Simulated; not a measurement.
Reaction (formal exchange of groups at the Si–C bond): `C=C[SiH2]I` + `O[SiH](F)CS` → `O[SiH](F)[SiH2]I` + `C=CCS`

Calculated with an electronic-structure code (gas phase, PBE0-D4/def2-TZVP geometries, no zero-point term in ΔE). CCSD(T)/CBS adds triple-zeta CCSD(T) − MP2 to the extrapolated MP2 energy (def2 sets, frozen cores). Functionals use def2-TZVPP. B3LYP here is the variant with VWN-RPA as its local correlation; programs differ in this. def2 core potentials past Kr. For I outer-core shells are correlated without core-valence functions, which leaves a few kJ/mol of doubt a bond. Each species was taken in one conformer, which may not be the lowest.

```json
{"level": "PBE-D4", "ΔE (kJ/mol)": "29.5", "difference from CCSD(T)/CBS": "-16.0"}
{"level": "B3LYP-D4", "ΔE (kJ/mol)": "40.1", "difference from CCSD(T)/CBS": "-5.4"}
{"level": "B2PLYP", "ΔE (kJ/mol)": "45.5", "difference from CCSD(T)/CBS": "0.0"}
{"level": "PBE", "ΔE (kJ/mol)": "29.7", "difference from CCSD(T)/CBS": "-15.8"}
{"level": "B3LYP", "ΔE (kJ/mol)": "40.5", "difference from CCSD(T)/CBS": "-5.0"}
{"level": "HF/def2-TZVPP", "ΔE (kJ/mol)": "50.4", "difference from CCSD(T)/CBS": "4.9"}
{"level": "MP2/def2-TZVPP", "ΔE (kJ/mol)": "51.9", "difference from CCSD(T)/CBS": "6.4"}
{"level": "CCSD(T)/def2-TZVPP", "ΔE (kJ/mol)": "46.2", "difference from CCSD(T)/CBS": "0.7"}
{"level": "MP2/def2-QZVPP", "ΔE (kJ/mol)": "51.7", "difference from CCSD(T)/CBS": "6.2"}
{"level": "HF/CBS(def2)", "ΔE (kJ/mol)": "50.9", "difference from CCSD(T)/CBS": "5.4"}
{"level": "CCSD(T)/CBS", "ΔE (kJ/mol)": "45.5", "difference from CCSD(T)/CBS": "0"}
```

Largest T1 diagnostic among the species: 0.011.

From PBE to PBE0 (25 % exact exchange), in def2-TZVPP and without D4, ΔE moves by +5.5 kJ/mol.

CCSD(T)/CBS has its own doubt, a few kJ/mol and more with outer-core shells, so smaller differences from it don't rank the levels.

Wall-clock times of runs on species here (9 to 10 atoms): PBE-D4/def2-TZVPP single point (4 runs), 1.9 to 3.1 s each; PBE0-D4/def2-TZVPP single point (4 runs), 1.9 to 4.4 s each; B3LYP-D4/def2-TZVPP single point (4 runs), 3.1 to 6.5 s each; PBE0-D4/def2-TZVP relaxation (4 runs), 21 to 46 s each; PBE0-D4/def2-TZVP vibrational analysis (3 runs), 87 s to 6.1 min each; CCSD(T)/def2-TZVPP single point (4 runs), 33 s to 5.3 min each. They ran on 2 to 4 threads of Arm Neoverse V1 or Arm Neoverse V2 (where recorded). Some hosts were shared, and the program was a development build.
